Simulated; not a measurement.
All-electron atom: the radium ion Ra3+ in [Hg] 6p5. Calculated with a radial shooting solver on a logarithmic mesh with Libxc functionals: Dirac Kohn-Sham, LDA (Slater exchange, Perdew-Wang correlation), spin-unpolarised, spherical densities, finite nucleus; open shells fill j = l - 1/2 first; Fermi nuclear charge, rms radius 5.7211 fm.

Unscreened Slater integrals over Kohn-Sham orbitals (eV). Large and small components are both included.

integral,value
"F0(6p3/2,6p3/2)",11.890
"F2(6p3/2,6p3/2)",6.5399
"F0(6p3/2,6p1/2)",12.491
"G2(6p3/2,6p1/2)",6.5693
"F0(6p3/2,6s1/2)",13.043
"G1(6p3/2,6s1/2)",7.8619
"F0(6p3/2,5d5/2)",14.484
"F2(6p3/2,5d5/2)",4.7932
"G1(6p3/2,5d5/2)",1.4867
"G3(6p3/2,5d5/2)",1.4013
"F0(6p1/2,6p1/2)",13.244
"F0(6p1/2,6s1/2)",13.955
"G1(6p1/2,6s1/2)",9.5521
"F0(6p1/2,5d5/2)",15.882
"G3(6p1/2,5d5/2)",2.0984
"F0(6s1/2,6s1/2)",14.838
"F0(6s1/2,5d5/2)",17.397
"G2(6s1/2,5d5/2)",3.3509
"F0(5d5/2,5d5/2)",24.281
"F2(5d5/2,5d5/2)",12.849
"F4(5d5/2,5d5/2)",8.7060

Timing: the calculation behind this took 0.19 s of wall time on one thread (processor not recorded).
